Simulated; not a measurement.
Basis-set extrapolation for CH$_{9}$FN$_{2}$Si$_{2}$ (`C[Si@@H](N)[Si@H](N)F`) (PBE0-D4/def2-TZVP geometry, frozen core). Multiplicity 1, RHF reference.

```
                      def2-TZVPP   def2-QZVPP
                 HF  -829.590384  -829.621206
    MP2 correlation    -1.101302    -1.187474
CCSD(T) correlation    -1.196108      not run
```

Energies in hartree. Use E(X) = E(∞) + A·exp(−7.88·√X) for Hartree–Fock and E(X) = E(∞) + B·X^(−2.97) for correlation, with X = 3 and 4, and add CCSD(T) minus MP2 of the smaller set to the MP2 limit.

Problem. What is the CCSD(T) energy at the basis-set limit?

Solution. HF limit: -829.621206 + (-0.030822) × 0.13774 = -829.62545. MP2 limit: -1.187474 + (-0.086172) × 0.74074 = -1.25131. Higher-order term: -1.196108 − (-1.101302) = -0.09481. Total: -830.97157 hartree, 485.9 kJ/mol below CCSD(T)/def2-TZVPP.

Wall-clock times of runs on this molecule (15 atoms): PBE0-D4/def2-TZVPP single point, 2 s; PBE0-D4/def2-TZVP relaxation, 37 s. They ran on one NVIDIA H100 GPU, with 2 threads of AMD EPYC 7R13. The hosts and some GPUs were shared, and the program was a development build.
